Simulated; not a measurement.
Ideal-gas functions of ClFH2NSi, SMILES `[NH][SiH](F)Cl` radical at 500 K and 1 bar, from a frequency run at PBE0-D4/def2-TZVP.

Molar mass 98.56 g/mol, point group C1 (symmetry number 1), electronic degeneracy 2, moments of inertia 75.764, 142.942, 196.196 u Å². Harmonic wavenumbers (cm⁻¹, unscaled): 181, 205, 249, 331, 557, 712, 806, 836, 874, 934, 2310, 3505.

Use S(trans) = R[1.5 ln M + 2.5 ln T − 1.1517]; rotational temperatures θ = 24.2544 K / I; S(rot) = R[ln(√π/σ · √(T³/θAθBθC)) + 1.5]; for each mode x = 1.438777 ν̃/T, S = R[x/(eˣ − 1) − ln(1 − e⁻ˣ)] and H = RT x/(eˣ − 1); 1 cm⁻¹ = 0.0119627 kJ/mol; R = 8.31446 J/(mol·K).

By hand: the entropy, in J/(mol·K).

Translation 176.9. Rotation: θ = 0.3201, 0.1697, 0.1236 K, giving 115.5. Vibration, mode by mode: 13.83, 12.82, 11.26, 9.03, 5.23, 3.67, 2.96, 2.77, 2.54, 2.22, 0.08, 0.00, in all 66.4. Electronic 5.8. Sum 364.6 J/(mol·K).

By hand: H − E and G − E in kJ/mol, counted from the electronic energy.

Zero-point energy ½ × 11500 × 0.0119627 = 68.8; thermal vibration 18.3; translation, rotation and pV give 4 RT = 16.6. H − E = 103.7 kJ/mol, and G − E = 103.7 − 500 × 364.6/1000 = -78.6 kJ/mol.

Vibration gives 18 % of the entropy. The sum counts one conformer and one mirror image; others add a mixing term.

Wall times of runs on this molecule (6 atoms): PBE0-D4/def2-TZVP relaxation, 47 s; PBE0-D4/def2-TZVP vibrational analysis, 1.8 min. They ran on 2 threads of AMD EPYC 7R13. The hosts were shared, and the program was a development build.
